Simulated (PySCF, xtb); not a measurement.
C₂H₆ClFSi₂, SMILES [Si@H]1(Cl)[C@H](C[SiH2]1)F.

xtb with GFN2-xTB at its own geometry gives an orbital gap of 3.89 eV and a dipole moment of 3.42 D.

The structure is a stationary point at B3LYP-D3(BJ)/def2-SVP. The structure was generated by enumeration; whether it is a known compound was not checked.

Problem. What does PBE/def2-TZVP (PySCF) give? (An estimate is asked for; the answer gives what the named calculation found.)

Solution. gap 4.71 eV (levels -6.41 and -1.70 eV), dipole 2.27 D.
